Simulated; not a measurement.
The structure below was handed to an optimiser as a first guess. [InFCl3]−, start shape: tetrahedral.

```xyz
5

In     0.0000     0.0000     0.0901
F      0.0000     0.0000     2.0835
Cl     2.3043     0.0000    -0.7245
Cl    -1.1521     1.9956    -0.7245
Cl    -1.1521    -1.9956    -0.7245
```
Charge -1, spin multiplicity 1.

The numbers are results of PBE-D3(BJ)/def2-TZVPD with def2 ECPs, restricted, not measurements.

After 4 energy evaluations the energy has fallen by 0.69 kcal/mol and the intended bonds are there, in a shape that is tetrahedral. The end point (C3v): minimum.

Final geometry:
```xyz
5

In     0.0000     0.0000     0.0557
F      0.0000     0.0000     2.0592
Cl     2.2761     0.0000    -0.7049
Cl    -1.1380     1.9712    -0.7049
Cl    -1.1380    -1.9712    -0.7049
```

Bonds are judged by distance (1.2 times the sum of covalent radii, 1.32 for bridging hydrogen, 1.5 where pieces are held stiffly; atoms across a flat four-ring of two O, N, S or halogen bridges, and doubly bridged s-block atoms, are not joined).
